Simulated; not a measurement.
Reactions of `FC(F)(Cl)C[SiH3]`.

Program: an electronic-structure code. Geometries: PBE0-D4/def2-TZVP. ΔE: electronic, gas phase. CCSD(T)/CBS is the MP2 limit (def2-TZVPP, def2-QZVPP) plus CCSD(T) − MP2 in def2-TZVPP, frozen cores. This one scheme is used for every species, atoms too. Functionals use def2-TZVPP. No spin–orbit coupling; open shells (•) take unrestricted orbitals. Spin–orbit coupling would lower the free atoms: a little for C, Cl, F, Si. Bonds to Ga, Se are less sure, by a few kJ/mol each and by 10 to 20 or more in all where they break to atoms, as the def2 sets lack core-valence functions. Scalar relativity is left out up to krypton. Each species was taken in one conformer, which may not be the lowest.

```
                                                                            reaction  CCSD(T)/CBS(def2) (kcal/mol)
                          `FC(F)(Cl)C[SiH3]` → `[CH2]` (triplet) + `FC(F)([SiH3])Cl`                             ?
                                     `FC(F)(Cl)C[SiH3]` + H₂ → `FC(Cl)C[SiH3]` + H–F                         -16.6
                                       `FC(F)(Cl)C[SiH3]` + H₂ → `CC(F)(F)Cl` + SiH₄                          -7.6
                                  `FC(F)(Cl)C[SiH3]` → `F[C](F)Cl`• + `[CH2][SiH3]`•                          98.6
`FC(F)(Cl)C[SiH3]` + `[OH][Ga]([OH])[Cl]` → `[OH][Ga]([Cl])[O][SiH3]` + `CC(F)(F)Cl`                         -26.3
                                 `FC(F)(Cl)C[SiH3]` + H₂O → `OC(F)(F)Cl` + `C[SiH3]`                             ?
                                 `FC(F)(Cl)C[SiH3]` → 2 C• + Cl• + 2 F• + 5 H• + Si•                         926.5
                              `FC(F)(Cl)C[SiH3]` + H₂Se → `[SiH3]C[SeH]` + `FC(F)Cl`                           6.2
```

Task: Fill in the missing values. (An estimate is asked.)

Result: Computed: `FC(F)(Cl)C[SiH3]` → `[CH2]` (triplet) + `FC(F)([SiH3])Cl`: +114.5 kcal/mol; `FC(F)(Cl)C[SiH3]` + H₂O → `OC(F)(F)Cl` + `C[SiH3]`: +4.0 kcal/mol.

Largest T1 diagnostic: 0.015, for `F[C](F)Cl`•.

Wall-clock times of runs on species here (2 to 11 atoms): PBE0-D4/def2-TZVPP single point (18 runs), 0.05 to 6.5 s each on 2 to 4 threads; PBE0-D4/def2-TZVP relaxation (18 runs), 0.15 to 37 s each on 2 to 4 threads, plus one NVIDIA H100 GPU for one of the runs; MP2/def2-QZVPP single point (11 runs), 5.5 to 30 s each on 2 to 4 threads, plus one NVIDIA H100 GPU for one of the runs; PBE0-D4/def2-TZVP vibrational analysis (14 runs), 0.15 s to 2.4 min each on 2 to 4 threads. They ran on various AMD EPYC, Arm Neoverse and Intel Xeon processors (where recorded). Some hosts and some GPUs were shared, so the times are rough. The program was a development build.
